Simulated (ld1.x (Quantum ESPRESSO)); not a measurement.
## Wu–Cohen RRKJ dataset for Ni (Z = 28), scalar-relativistic all-electron reference.

ld1.x (Quantum ESPRESSO) 7.5 was run on this input:

```
&input
   title='Ni', zed=28., rel=1, dft='WC', iswitch=3,
   config='[Ar] 3d8 4s2 4p0 4f-2',
   nld=4, rlderiv=2.30, eminld=-3.0, emaxld=5.0, deld=0.02
 /
 &inputp
   pseudotype=2, tm=.false., rho0=0.02, lloc=-1, rcloc=1.25,
   nlcc=.true., rcore=0.70,
   file_pseudopw='Ni.UPF', file_wfcaegen='ae.wfc', file_wfcncgen='nc.wfc', file_beta='beta', file_chi='chi'
 /
4
4S  1  0   2.00   0.00  1.50  1.50  0.0
4P  2  1   0.00   0.00  2.00  2.00  0.0
3D  3  2   8.00   0.00  1.15  1.15  0.0
4F  4  3  -2.00   0.30  2.10  2.10  0.0
 &test
   configts(1)='3d8 4s2 4p0'
 /
```

Command:

```bash
ld1.x < Ni.in > Ni.out
```

Output (shortened: banner, matrices, multipoles, cross overlaps and the repeated all-electron block are left out):

```
[... start of the log left out ...]
     s(1S/1S) =  1.000000  <r> =   0.0541  <r2> =    0.0039  r(max) =   0.0353
     s(2S/2S) =  1.000000  <r> =   0.2451  <r2> =    0.0709  r(max) =   0.2055
     s(2P/2P) =  1.000000  <r> =   0.2153  <r2> =    0.0569  r(max) =   0.1641
     s(3S/3S) =  1.000000  <r> =   0.7404  <r2> =    0.6335  r(max) =   0.6410
     s(3P/3P) =  1.000000  <r> =   0.7786  <r2> =    0.7165  r(max) =   0.6491
     s(3D/3D) =  1.000000  <r> =   1.0115  <r2> =    1.3897  r(max) =   0.6252
     s(4S/4S) =  1.000000  <r> =   2.7829  <r2> =    9.0589  r(max) =   2.2374
     s(4P/4P) =  1.000000  <r> =   4.3416  <r2> =   23.1466  r(max) =   3.1355

     ------------------------ End of All-electron run ------------------------

     --------------------- Generating NC pseudopotential ---------------------

      Generating local potential from pseudized AE potential:
      Matching radius rcloc =   1.2500

      Local pseudo, rcloc= 1.243 Estimated cut-off energy=    16.09 Ry

      Computing core charge for nlcc:

       r > 0.71 : true rho core
       r < 0.71 : rho core = a sin(br)/r    a=  21.69  b=   3.17

      Integrated core pseudo-charge :   8.98
     Message from routine compute phi:
     negative determinant

      ld=   1.014289 f2ae  1.041336 faenor  0.086827
           0        1196        1195   98.770155553465727

 %%%%%%%%%%%%%%%%%%%%%%%%%%%%%%%%%%%%%%%%%%%%%%%%%%%%%%%%%%%%%%%%%%%%%%%%%%%%%%
     Error in routine compute_chi (1):
     n is too large
 %%%%%%%%%%%%%%%%%%%%%%%%%%%%%%%%%%%%%%%%%%%%%%%%%%%%%%%%%%%%%%%%%%%%%%%%%%%%%%

     stopping ...
```

The run stopped because the Bessel-function wave could not be built (negative determinant in compute_phi), and the routine for χ then failed on it.

The run took about 0.09 s on one core of a shared server CPU.
